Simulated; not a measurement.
Reaction (ligand exchange at the Si–C bond): `C#C[Si](F)(F)Cl` + NH₃ → `N[Si](F)(F)Cl` + acetylene

Calculated with an electronic-structure code (gas phase, PBE0-D4/def2-TZVP geometries, no zero-point term in ΔE). CBS: MP2 limit from def2 TZ/QZ plus the TZ coupled-cluster correction, frozen cores. This one scheme is used for every species. Functionals use def2-TZVPP. One conformer a species, not always the lowest.

CCSD(T)/CBS gives -33.5 kJ/mol.

Another level gave -31.0 kJ/mol. Which?
A. ωB97M-V/def2-TZVPP
B. HF/def2-TZVPP
C. revPBE/def2-TZVPP
D. SCS-MP2/def2-TZVPP

D. SCS-MP2/def2-TZVPP -31.0, ωB97M-V -37.4, revPBE -24.6, HF/def2-TZVPP -44.1 kJ/mol.

Largest T1 diagnostic among the species: 0.013.

In def2-TZVPP, CCSD(T) changes the Hartree–Fock value by +11.9 kJ/mol (the triples alone add +2.8 kJ/mol) and MP2 changes it by +13.7 kJ/mol. From PBE to PBE0 (25 % exact exchange), in def2-TZVPP and without D4, ΔE moves by −5.4 kJ/mol.

CCSD(T)/CBS has its own doubt, a few kJ/mol and more with outer-core shells, so smaller differences from it don't rank the levels.

Wall times of runs on species here: CCSD(T)/def2-TZVPP single point (4 runs), 1.1 to 84 s each. They ran on 2 to 4 threads of AMD EPYC 7R13 or Arm Neoverse V2 (where recorded), plus one NVIDIA H100 GPU for one of the runs. Some shared hosts and GPUs; development build.
